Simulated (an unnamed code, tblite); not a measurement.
Removing and adding an electron: cis-ZrF2(guanMe)2 (C10H24F2N6Zr). The state is a singlet with charge 0. Geometry: PBE-D4/def2-SVP. The unnamed code, gas phase; energy differences of separate SCF runs; the oxidised species was run as a doublet alone; the reduced species was run as a doublet alone.

```
atom   x (Å)   y (Å)   z (Å)
 Zr1  -0.765  -1.300  -1.124
  F2  -2.541  -2.110  -1.185
  F3  -0.062  -2.315  -2.637
  N4  -0.691  -1.061   1.121
  C5  -1.134  -0.034   2.038
  C6   0.459  -1.746   1.255
  N7   1.091  -1.969   2.464
  C8   0.340  -2.150   3.693
  C9   2.535  -2.069   2.563
 N10   0.922  -2.184   0.066
 C11   1.754  -3.356  -0.106
 H12  -0.288   0.460   2.570
 H13  -1.839  -0.409   2.815
 H14  -1.679   0.744   1.465
 H15  -0.731  -2.283   3.461
 H16   0.691  -3.068   4.216
 H17   0.449  -1.295   4.398
 H18   3.002  -1.700   1.632
 H19   2.889  -3.109   2.749
 H20   2.898  -1.432   3.400
 H21   1.521  -3.817  -1.087
 H22   2.844  -3.125  -0.116
 H23   1.585  -4.122   0.685
 N24  -1.813   0.671  -1.370
 C25  -3.115   1.049  -1.878
 C26  -0.679   1.372  -1.579
 N27  -0.640   2.736  -1.802
 C28  -1.611   3.634  -1.206
 C29   0.354   3.335  -2.673
 N30   0.410   0.583  -1.538
 C31   1.731   1.044  -1.174
 H32  -3.052   1.643  -2.818
 H33  -3.716   1.643  -1.151
 H34  -3.695   0.129  -2.089
 H35  -2.165   3.112  -0.406
 H36  -1.086   4.500  -0.746
 H37  -2.345   4.034  -1.943
 H38   0.880   2.546  -3.239
 H39   1.108   3.941  -2.120
 H40  -0.145   4.005  -3.408
 H41   2.257   0.230  -0.634
 H42   2.366   1.305  -2.052
 H43   1.705   1.938  -0.508
```

In the def2 sets Zr takes a core potential; there is no spin–orbit coupling. The xTB rows come from tblite. Single mean-field runs in def2-TZVP are fitted with def2-universal-jkfit. HOMO above LUMO, or a gap near zero within one spin, warns that the state may not be the lowest or that an electron is smeared out.

```
                level  −HOMO (eV)  vertical IE (eV)  −LUMO (eV)  vertical EA (eV)  HOMO–LUMO gap (eV)  IE − EA (eV)                                                                   remarks
             GFN2-xTB        9.14             11.39        6.11              3.64                3.03          7.75                                                                         –
LDA (SPW92)/def2-TZVP        4.98              7.06        1.51             -0.52                3.47          7.58  HOMO above zero (-1 doublet), gap within one spin near zero (-1 doublet)
    PBE0-D4/def2-TZVP        6.03              7.37        0.35             -0.89                5.68          8.26                                              HOMO above zero (-1 doublet)
```

Problem. Estimate the rows for GFN1-xTB, PBE-D4/def2-TZVP.

Solution. 
```tsv
level	−HOMO (eV)	vertical IE (eV)	−LUMO (eV)	vertical EA (eV)	HOMO–LUMO gap (eV)	IE − EA (eV)	remarks
GFN1-xTB	9.89	12.08	7.97	5.38	1.92	6.70	–
PBE-D4/def2-TZVP	4.83	6.94	1.25	-0.69	3.58	7.63	HOMO above zero (-1 doublet), gap within one spin near zero (-1 doublet)
```

Relaxing the oxidised species (PBE-D4/def2-SVP) changes its energy by -0.30 eV at PBE-D4/def2-TZVP, so the adiabatic ionisation energy to this nearest minimum is 6.64 eV. At PBE0-D4/def2-TZVP it is 6.99 eV.     A HOMO above zero means that the electron is unbound at that level or that self-interaction error raises the level; the energy of removing that electron tells which. Raw xTB energy differences between charge states are shifted by several eV; the methods need an empirical correction for them. Sets without diffuse functions give affinities that are too small. A negative affinity means that the extra electron isn't bound; its size then hangs on the basis.

Timing (inputs of 43 atoms), on AMD EPYC 7R13: PBE-D4/def2-TZVP single point in the unnamed code (4 runs), 10 to 25 s each on one NVIDIA H100 GPU, with 2 threads; PBE0-D4/def2-TZVP single point in the unnamed code (3 runs), 10 to 30 s each on one NVIDIA H100 GPU, with 2 threads. The hosts and some GPUs were shared with other jobs. The unnamed code was a development build.
